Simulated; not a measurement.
CH₇AlO₂Si, SMILES `[CH3][AlH][O][SiH2]O`. Charge 0, multiplicity 1.

Cartesian coordinates in Å:
```
C 1.9705 0.3815 1.6837
Al 0.1837 -0.2286 1.2341
O -0.4410 0.0721 -0.3057
Si -1.0945 0.1376 -1.7824
O -2.0427 -1.1622 -2.1149
H 2.5469 0.6684 0.8013
H 1.9227 1.2537 2.3452
H 2.5294 -0.3876 2.2255
H -0.7703 -0.9839 2.2478
H -0.0342 0.0959 -2.8148
H -1.8938 1.3892 -1.8703
H -2.8767 -1.2361 -1.6494
```

Task: What are the harmonic wavenumbers in cm⁻¹ at PBE0-D4/def2-TZVP (finite differences of forces, unscaled)? (Estimate.)

Result: The calculation gave: 16, 20, 30, 75, 185, 235, 341, 413, 512, 597, 648, 674, 682, 766, 775, 851, 905, 954, 978, 1140, 1221, 1439, 1441, 1930, 2204, 2247, 3037, 3109, 3135, 3926.

Task: Is this a minimum?

Result: Yes, all 30 modes are real.

Task: Give the ideal-gas thermochemistry at 298.15 K and 1 bar (rigid rotor, harmonic oscillator; point group C1, symmetry number 1).

Result: Zero-point energy 206.3 kJ/mol; H(298) − E = 233.0 kJ/mol; entropy 420.5 J/(mol·K), of which translation 167.0, rotation 115.2, vibration 138.2; G(298) − E = 107.7 kJ/mol. Modes under 100 cm⁻¹ are hindered rotations or soft bends, so the harmonic entropy is rough.

Task: Rotational constants (cm⁻¹)?

Result: 0.3281, 0.04101, 0.03816.

Wall-clock times of runs on this molecule (12 atoms): PBE0-D4/def2-TZVP vibrational analysis, 2.3 min; PBE0-D4/def2-TZVP relaxation, 2.5 min. They ran on 4 threads of Arm Neoverse V2. The hosts were shared with other jobs. The program was a development build.
